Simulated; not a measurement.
Problem. The mean radii <r> (bohr) of the occupied orbitals of an atom or ion are listed with their occupations. Method: scalar-relativistic Kohn-Sham, PBEsol, spin-unpolarised, spherical densities, point nucleus; computed with a radial shooting solver on a logarithmic mesh with Libxc functionals.

| orbital | occ. | <r> |
|---|---|---|
| 1s | 2 | 0.01177 |
| 2s | 2 | 0.04937 |
| 2p | 6 | 0.04749 |
| 3s | 2 | 0.1276 |
| 3p | 6 | 0.1342 |
| 3d | 10 | 0.1226 |
| 4s | 2 | 0.2704 |
| 4p | 6 | 0.2937 |
| 4d | 10 | 0.2998 |
| 4f | 13 | 0.2833 |

Name the element and its charge.

Solution. Z = 101, mendelevium, charge +42: Md42+ in [Kr] 4d10 4f13. The 1s radius gives Z: for a bare nucleus <r> = (2 gamma + 1)/(2Z) with gamma = sqrt(1 - (Z/c)^2), 0.01164 bohr for Z = 101, and screening makes it slightly larger (0.01177 here). The occupations add up to 59, and the charge is Z minus that.

Time and hardware: the calculation behind this took 0.14 s (wall time) on one thread (processor not recorded).
